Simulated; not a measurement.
Input:

Input:
```yaml
crystal:
  periodic: [false, false, false]
  atoms:
    - {symbol: Li, position_ang: [0.00000000, 0.00000000, 0.00000000]}
basis:
  gaussian:
    orbitals: def2-TZVPD
hamiltonian:
  xc: {name: r2SCAN}
total_charge: -1
scf: {lower_state_search: full}
```

### Question
Which total energy does the run end on?

### Answer
-7.48952 Eh (r2SCAN/def2-TZVPD). The basis has 17 functions.
